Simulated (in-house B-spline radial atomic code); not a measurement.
The hassium ion Hs⁶⁺: 2s2 2p6 3s2 3p6 3d10 4s2 4p6 4d10 4f14 5s2 5p6 5d10 5f14 6s2 6p6 6d4 (with a hole in an inner shell)

Computed with an all-electron radial atomic-structure program (B-spline basis): Dirac-Hartree-Fock, average of configuration, Fermi nucleus of rms radius 5.96664 fm.

Effective charges: Z_r = [3n² - l(l+1)]/(2<r>) from the radius, Z_e = n√(-2ε) from the energy, and Slater's rules. Values are occupation-weighted means over j. An effective charge above Z reflects the relativistic contraction of the inner shells.

| shell | electrons | ε (eV) | <r> (bohr) | Z_r | Z_e | Slater |
| --- | --- | --- | --- | --- | --- | --- |
| 2s | 2 | -36370 | 0.04248 | 141.23 | 103.40 | 105.55 |
| 2p | 6 | -29477 | 0.04144 | 120.65 | 93.09 | 105.55 |
| 3s | 2 | -9880 | 0.1117 | 120.87 | 80.84 | 98.75 |
| 3p | 6 | -7955.6 | 0.1179 | 106.02 | 72.54 | 98.75 |
| 3d | 10 | -6189.8 | 0.1108 | 94.80 | 63.99 | 88.85 |
| 4s | 2 | -2897 | 0.2394 | 100.26 | 58.37 | 82.25 |
| 4p | 6 | -2248.5 | 0.2609 | 88.17 | 51.42 | 82.25 |
| 4d | 10 | -1591.3 | 0.2726 | 77.03 | 43.26 | 70.85 |
| 4f | 14 | -1034.2 | 0.2598 | 69.27 | 34.87 | 59.45 |
| 5s | 2 | -809.28 | 0.4785 | 78.37 | 38.56 | 52.35 |
| 5p | 6 | -588.3 | 0.5383 | 67.80 | 32.88 | 52.35 |
| 5d | 10 | -352.05 | 0.616 | 56.00 | 25.43 | 38.85 |
| 6s | 2 | -208.23 | 0.9918 | 54.45 | 23.47 | 20.35 |
| 5f | 14 | -147.27 | 0.7456 | 42.25 | 16.45 | 27.45 |
| 6p | 6 | -143.47 | 1.181 | 44.89 | 19.48 | 20.35 |
| 6d | 4 | -81.079 | 1.555 | 32.80 | 14.65 | 8.95 |

The least bound orbital is 6d5/2 at -79.72 eV, and it is also the most diffuse (<r> = 1.583 bohr).

Spin-orbit splittings of the orbital energies (j = l + 1/2 above j = l - 1/2 when positive): 2p 9483 eV, 3p 2297 eV, 3d 413.5 eV, 4p 655.6 eV, 4d 112.3 eV, 4f 32.43 eV, 5p 182.7 eV, 5d 27.78 eV, 5f 5.621 eV, 6p 39.79 eV, 6d 3.404 eV.

The run behind this took 1.3 s of wall time on one thread (processor not recorded).
